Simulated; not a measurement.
A set of 12 reactions (β-hydride elimination), with CCSD(T)/CBS values in kJ/mol:

```tsv
reaction	ΔE
`CO[Si](Cl)(Cl)Cl` → `Cl[SiH](Cl)Cl` + `C=O`	219.2
`COB(N)O[SiH3]` → `NBO[SiH3]` + `C=O`	218.2
`C[CH2][AlH][CH2]C` → `C[CH2][AlH2]` + `C=C`	131.8
`C[O][In]([OH])[SH]` → `[OH][InH][SH]` + `C=O`	125.4
`CO[SiH2]O[SiH3]` → `[SiH3]O[SiH3]` + `C=O`	221.3
`CO[Si](O)([SiH3])Cl` → `O[SiH]([SiH3])Cl` + `C=O`	225.2
`C[N](C)[GaH][Br]` → `[GaH2][Br]` + `C=NC`	171.1
`CN[SiH](O)O` → `O[SiH2]O` + `C=N`	197.6
`C[O][GeH]([F])[Cl]` → `[F][GeH2][Cl]` + `C=O`	148.8
`CO[SiH2]S[SiH2]F` → `F[SiH2]S[SiH3]` + `C=O`	203.9
`C[O][Ga]([Br])[O][SiH3]` → `[SiH3][O][GaH][Br]` + `C=O`	152.3
`BOC(C)C` → BH₃ + `CC(C)=O`	228.1
```

Computed with an electronic-structure code on PBE0-D4/def2-TZVP structures; ΔE is electronic, products minus reactants. CCSD(T)/CBS adds triple-zeta CCSD(T) − MP2 to the extrapolated MP2 energy (def2 sets, frozen cores). This one scheme is used for every species. DFT in def2-TZVPP. B3LYP here is the variant with VWN-RPA as its local correlation; programs differ in this. def2 core potentials past Kr. For Br, Ga, Ge, In outer-core shells are correlated without core-valence functions, which leaves a few kJ/mol of doubt a bond. Scalar relativity is left out up to krypton. One conformer a species, not always the lowest.

Problem. Give the mean, mean absolute and largest difference (level minus CCSD(T)/CBS, kJ/mol) for: PBE-D4, r2SCAN-D4, B3LYP-D4, ωB97X-V, PBE, r2SCAN, PBE0, HF/def2-TZVPP, MP2/def2-TZVPP, CCSD/def2-TZVPP, CCSD(T)/def2-TZVPP, HF/def2-QZVPP, SCS-MP2/def2-QZVPP, HF/CBS(def2). (Estimate.)

Solution. Computed: 
| level | mean | mean absolute | largest |
| --- | --- | --- | --- |
| PBE-D4 | -5.5 | 7.3 | 10.8 |
| r2SCAN-D4 | 4.2 | 5.0 | 11.0 |
| B3LYP-D4 | -8.6 | 8.6 | -14.6 |
| ωB97X-V | 1.2 | 3.2 | 9.8 |
| PBE | -15.1 | 15.3 | -21.0 |
| r2SCAN | 1.4 | 3.6 | 8.0 |
| PBE0 | -1.8 | 4.7 | 10.2 |
| HF/def2-TZVPP | -28.5 | 28.5 | -46.3 |
| MP2/def2-TZVPP | 4.9 | 4.9 | 10.6 |
| CCSD/def2-TZVPP | -6.1 | 6.1 | -12.7 |
| CCSD(T)/def2-TZVPP | -5.5 | 5.5 | -10.4 |
| HF/def2-QZVPP | -28.3 | 28.3 | -46.8 |
| SCS-MP2/def2-QZVPP | -5.0 | 5.0 | -8.3 |
| HF/CBS(def2) | -28.3 | 28.3 | -46.9 |

The largest T1 diagnostic in the set is 0.016, for `C[O][In]([OH])[SH]` (customary mark 0.02).

CCSD(T)/CBS is a level of theory with its own doubt, and the functionals carry their triple-zeta basis error, so these figures describe this set and don't rank the functionals.

Wall-clock times of runs on species here (4 to 16 atoms): PBE-D4/def2-TZVPP single point (29 runs), 0.4 to 12 s each on 2 to 4 threads, plus one NVIDIA H100 GPU for 5 of the runs; r2SCAN-D4/def2-TZVPP single point (29 runs), 0.75 to 11 s each on 2 to 4 threads, plus one NVIDIA H100 GPU for 5 of the runs; MP2/def2-QZVPP single point (22 runs), 3.5 to 42 s each on 2 to 4 threads, plus one NVIDIA H100 GPU for 6 of the runs; PBE0-D4/def2-TZVP vibrational analysis (21 runs), 3.5 s to 8.5 min each on 2 to 4 threads. They ran on various AMD EPYC and Arm Neoverse processors (where recorded). Some hosts and some GPUs were shared with other jobs. The program was a development build.
